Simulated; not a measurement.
`[OH][In]([Cl])[Br]` + CH₃OH → `C[O][In]([Cl])[Br]` + H₂O at 400 K and 1 bar (ligand exchange at the In–O bond).

Gas-phase electronic energies from the program, PBE0-D4/def2-TZVP geometries. CBS: MP2 limit from def2 TZ/QZ plus the TZ coupled-cluster correction, frozen cores. This one scheme is used for every species. Elements past krypton have def2 core potentials. For Br, In outer-core shells are correlated without core-valence functions, which leaves a few kJ/mol of doubt a bond. Scalar relativity is left out up to krypton. One conformer a species, not always the lowest.

```csv
species,CCSD(T)/CBS energy (Eh),H − E (kJ/mol),S (J/(mol·K))
`[OH][In]([Cl])[Br]`,-3298.81138,67.8,389.1
CH₃OH,-115.61712,151.2,252.6
`C[O][In]([Cl])[Br]`,-3338.04885,148.4,447.4
H₂O,-76.37941,69.8,198.6
```

H − E and S are ideal-gas, rigid-rotor, harmonic terms from PBE0-D4/def2-TZVP, for one conformer and one mirror image of each species. 1 Eh = 2625.50 kJ/mol, R = 8.31446 J/(mol·K).

Task: By hand: ΔE, ΔH, ΔS and ΔG.

Result: ΔE = (-3338.04885) + (-76.37941) − (-3298.81138) − (-115.61712) = 0.00024 Eh = 0.6 kJ/mol. Δ(H − E) = 148.4 + 69.8 − 67.8 − 151.2 = -0.8, so ΔH = -0.2 kJ/mol. ΔS = 447.4 + 198.6 − 389.1 − 252.6 = 4.3 J/(mol·K). ΔG = -0.2 − 400 × (4.3)/1000 = -1.9 kJ/mol.

Task: By hand: the equilibrium constant, and the temperature at which ΔG would vanish if ΔH and ΔS stayed fixed.

Result: log₁₀ K = −ΔG/(RT ln 10) = 0.2. ΔH and −TΔS have one sign here, so there is no such temperature.

TΔS isn't small against ΔH here. The sign of ΔG lies within the doubt. A doubt of 5 kJ/mol in ΔE shifts log₁₀ K by 0.7 here. Other conformers and mirror images would add mixing entropy, several J/(mol·K) or more a flexible species. Modes under 60 cm⁻¹, often nearly free rotors, make the harmonic entropy too high. These are equilibria of isolated gas molecules and say nothing of rates. Largest T1 diagnostic: 0.014 (customary marks: 0.02 for closed shells, 0.045 for open ones).

ΔS is within the doubt of such terms, so its sign, and with it that verdict, could turn.

Wall times of runs on species here (3 to 8 atoms): PBE0-D4/def2-TZVP relaxation (4 runs), 0.8 to 32 s each on 2 to 4 threads, plus one NVIDIA H100 GPU for one of the runs; PBE0-D4/def2-TZVP vibrational analysis (4 runs), 0.8 s to 2.2 min each on 2 to 4 threads, plus one NVIDIA H100 GPU for one of the runs. The processor was AMD EPYC 7R13 (where recorded). Some hosts and some GPUs were shared with other jobs. The program was a development build.
